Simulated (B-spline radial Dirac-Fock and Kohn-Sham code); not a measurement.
**Compton profile of Sg⁷¹⁺**

System: seaborgium as Sg⁷¹⁺, configuration [Ar] 3d10 4s2 4p5 (predicted ground configuration).

Method: the impulse approximation on relativistic Hartree-Fock (Dirac-Fock) wave functions, averaged over the configuration. Computed with an atomic code on a B-spline grid. pz is in atomic units of momentum; subshell profiles are per electron, for a selection of subshells; open shells are spread over both j values by their weights.

| pz | J total | J 1s1/2 | J 3s1/2 | J 4s1/2 | J 4p3/2 |
| --- | --- | --- | --- | --- | --- |
| 0 | 1.013 | 0.00581 | 0.0457 | 0.0779 | 0.0542 |
| 0.65 | 1.010 | 0.00581 | 0.0455 | 0.0767 | 0.0542 |
| 0.9 | 1.008 | 0.00581 | 0.0453 | 0.0756 | 0.0542 |
| 1.2 | 1.003 | 0.00581 | 0.0450 | 0.0739 | 0.0542 |
| 1.7 | 0.9937 | 0.00581 | 0.0444 | 0.0702 | 0.0540 |
| 2.3 | 0.9777 | 0.00580 | 0.0433 | 0.0644 | 0.0536 |
| 3.1 | 0.9491 | 0.00580 | 0.0414 | 0.0553 | 0.0522 |
| 4.3 | 0.8922 | 0.00579 | 0.0378 | 0.0407 | 0.0481 |
| 5.9 | 0.7988 | 0.00577 | 0.0320 | 0.0244 | 0.0384 |
| 8 | 0.6732 | 0.00574 | 0.0240 | 0.0132 | 0.0231 |
| 11 | 0.5369 | 0.00569 | 0.0140 | 0.0106 | 0.00900 |
| 15 | 0.4200 | 0.00558 | 0.00627 | 0.00851 | 0.00600 |
| 21 | 0.2747 | 0.00538 | 0.00363 | 0.00241 | 0.00402 |
| 28 | 0.1606 | 0.00507 | 0.00341 | 0.00118 | 0.00103 |
| 38 | 0.08335 | 0.00456 | 0.00184 | 0.000858 | 0.000467 |

J(0) = 1.013. The 4p3/2 subshell gives the largest part, 18 %.

Mean momentum ⟨p⟩ by subshell (a.u.): 1s1/2 152, 2s1/2 53.7, 2p1/2 68.6, 2p3/2 49.1, 3s1/2 26.2, 3p1/2 30.9, 3p3/2 25.3, 3d3/2 30.1, 3d5/2 28.6, 4s1/2 15.9, 4p1/2 17.9, 4p3/2 15.7.
